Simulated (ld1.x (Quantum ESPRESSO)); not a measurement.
## Pseudopotential generation for Pm (Z = 61): TM, LDA (PZ), scalar-relativistic.

promethium (Pm), norm-conserving Troullier–Martins (Kleinman–Bylander form), made with ld1.x (Quantum ESPRESSO) 7.5 (LDA (PZ), scalar-relativistic). Core [Xe], reference 4f5 5d0 6s2 6p0. Waves: 6p (bound, empty): rc 3.60 bohr; 5d (bound, empty): rc 3.25 bohr; 4f (bound): rc 1.40 bohr; 6s (bound): rc 3.90 bohr. Local part: the s channel. Core correction: a·sin(br)/r model core inside 0.95 bohr.

Q: Does the generator finish with these settings?

A: No. ld1.x (Quantum ESPRESSO) 7.5 stopped with "run_pseudo: Errors in PS-KS equation": the pseudo-atom solver did not find the valence states with the expected number of nodes, which is the usual sign of a ghost state. Before that it printed "Warning: n=4, l=3 expected 0 nodes, found 1".

Timing: the calculation behind this lasted 0.49 s of wall time on one thread (processor not recorded).
